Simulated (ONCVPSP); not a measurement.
PBEsol ONCV dataset for fluorine, scalar-relativistic all-electron reference.

ONCVPSP 4.0.1 input, shortened (lines: element, Z, core and valence counts, functional; n l f; lmax; l rc ep ncon nbas qcut; lloc lpopt rc5 dvloc0; l nproj debl; icmod fcfact rcfact), PBEsol, scalar-relativistic:

```
  F 9.00    1    2  -116133      upf
    1    0    2.00
    2    0    1.75
    2    1    5.25
    2
    0    0.80    0.00    3    7    6.30
    1    1.00    0.00    4    8   15.30
    2    0.80    0.39    4    7   12.90
    4    5    0.60    4.00
    0    1    2.60
    1    2    0.40
    2    2    0.50
    3    4.25    1.55
```

In the p channel the program set the typed energies aside and used -0.410, 0.250 Ha.

All-electron outer shells of the reference configuration (PBEsol, scalar-relativistic, ld1.x):

```csv
shell,level (eV),outermost node (bohr),outermost maximum (bohr)
1s,-661.32,–,0.11
2s,-29.84,0.24,0.76
2p,-11.16,–,0.71
```

What the tests gave:

```
Cutoffs needed             : 193 Ha and 313 Ha (the cutoffs (Ha) at which the residual kinetic energy of the hardest occupied pseudo-wave falls to 1 and 0.1 mHa per electron)
Ghost test                 : no bound ghost flagged; GHOST(+) flags only above 600 eV
Largest excitation error   : +73 meV (all-electron minus pseudo) for 2s2 2p3, out of 4 test configurations
rms error of d²Exc/dni dnj : 1.73 mHa without and 1.18 mHa with the model core
```

Generation and tests took about 2.9 s on one core of a shared server CPU.
